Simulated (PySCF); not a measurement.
## Two-component Hartree-Fock for Np⁶²⁺ (neptunium, charge +62)

Start: [Ar] 3d10 4s2 4p1; 4p3/2 filled at m_j = +3/2. Calculated with PySCF 2.14 in an uncontracted even-tempered set (16 s from 11 bohr⁻², ratio 2.8; 14 p from 15 bohr⁻², ratio 2.8; 8 d from 26 bohr⁻², ratio 2.8; 4 f from 59 bohr⁻², ratio 3): generalised Hartree-Fock with the X2C-1e Hamiltonian and a Gaussian nucleus; one run each with spin-orbit coupling (SO) screened by Boettger's factors, then bare. This is a chosen level, not necessarily the ground level.

```json
{"spinor shell": "1s1/2", "electrons": "2", "ε, screened SO (eV)": "-123218.7", "ε, bare SO (eV)": "-123214.4", "weight of nominal j (bare SO)": "1.000", "rms radius, bare SO (bohr)": "0.0150"}
{"spinor shell": "2s1/2", "electrons": "2", "ε, screened SO (eV)": "-26376.8", "ε, bare SO (eV)": "-26375.4", "weight of nominal j (bare SO)": "1.000", "rms radius, bare SO (bohr)": "0.0607"}
{"spinor shell": "2p1/2", "electrons": "2", "ε, screened SO (eV)": "-25570.7", "ε, bare SO (eV)": "-25659.4", "weight of nominal j (bare SO)": "1.000", "rms radius, bare SO (bohr)": "0.0506"}
{"spinor shell": "2p3/2", "electrons": "4", "ε, screened SO (eV)": "-21514.3", "ε, bare SO (eV)": "-21492.5", "weight of nominal j (bare SO)": "1.000", "rms radius, bare SO (bohr)": "0.0605"}
{"spinor shell": "3s1/2", "electrons": "2", "ε, screened SO (eV)": "-9390.3", "ε, bare SO (eV)": "-9390.0", "weight of nominal j (bare SO)": "1.000", "rms radius, bare SO (bohr)": "0.153"}
{"spinor shell": "3p1/2", "electrons": "2", "ε, screened SO (eV)": "-9035.7", "ε, bare SO (eV)": "-9056.7", "weight of nominal j (bare SO)": "1.000", "rms radius, bare SO (bohr)": "0.145"}
{"spinor shell": "3d3/2", "electrons": "4", "ε, screened SO (eV)": "-7518.5", "ε, bare SO (eV)": "-7533.9", "weight of nominal j (bare SO)": "1.000", "rms radius, bare SO (bohr)": "0.140"}
{"spinor shell": "3d5/2", "electrons": "6", "ε, screened SO (eV)": "-7316.7", "ε, bare SO (eV)": "-7307.4", "weight of nominal j (bare SO)": "1.000", "rms radius, bare SO (bohr)": "0.145"}
{"spinor shell": "4s1/2", "electrons": "2", "ε, screened SO (eV)": "-4551.9", "ε, bare SO (eV)": "-4551.8", "weight of nominal j (bare SO)": "1.000", "rms radius, bare SO (bohr)": "0.318"}
{"spinor shell": "4p3/2", "electrons": "1", "ε, screened SO (eV)": "-4098.1", "ε, bare SO (eV)": "-4096.2", "weight of nominal j (bare SO)": "1.000", "rms radius, bare SO (bohr)": "0.320"}
```

Question: Where does 3p3/2 lie, and what is the 3p spin-orbit splitting (bare SO)?

Answer: At -8041.8 eV, 1014.9 eV above 3p1/2.

```tsv
quantity	screened SO	bare SO
E (hartree)	-25521.63641	-25526.24922
M_J	3/2	3/2
⟨J²⟩	3.750	3.750
⟨L²⟩	2.168	2.179
⟨S²⟩	0.918	0.929
```

Each row is a mean over spinors that exchange with the open shell spreads.

Breit and QED terms are absent; they matter most for the inner s and p1/2 levels.

Densities and radii are taken from the X2C orbitals without a picture-change correction, which distorts them close to the nucleus.
